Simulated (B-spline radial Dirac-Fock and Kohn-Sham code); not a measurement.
Z = 118 (oganesson), transition energy 49.9 keV. Level of theory: a Dirac-Hartree-Slater potential of the neutral atom with a Latter tail (no hole, which puts coefficients of high multipoles low close above an edge), finite nucleus with surface currents; a radial B-spline solver. The K shell is not open to conversion at this energy. Subshells that would emit electrons below 1 keV are left out.

Q: A pure transition shows α(L) = 60800, L1/L2 = 0.00816 and L1/L3 = 0.0150. What is its multipolarity?
A. M3
B. E2
C. E4
D. M1
E. M2
F. E3
G. M4
H. E1

A: F. For comparison, α(L), L1/L2, L1/L3 are E1 0.902, 0.322, 0.325; E2 2570, 0.0389, 0.0702; E4 425000, 0.00217, 0.00180; M1 474, 4.37, 738; M2 14100, 19.6, 2.28; M3 674000, 49.7, 0.117; M4 1.75e+07, 96.0, 0.0104.

Values without a named source are computed, but for edge energies of neutral atoms, which are taken from tables.
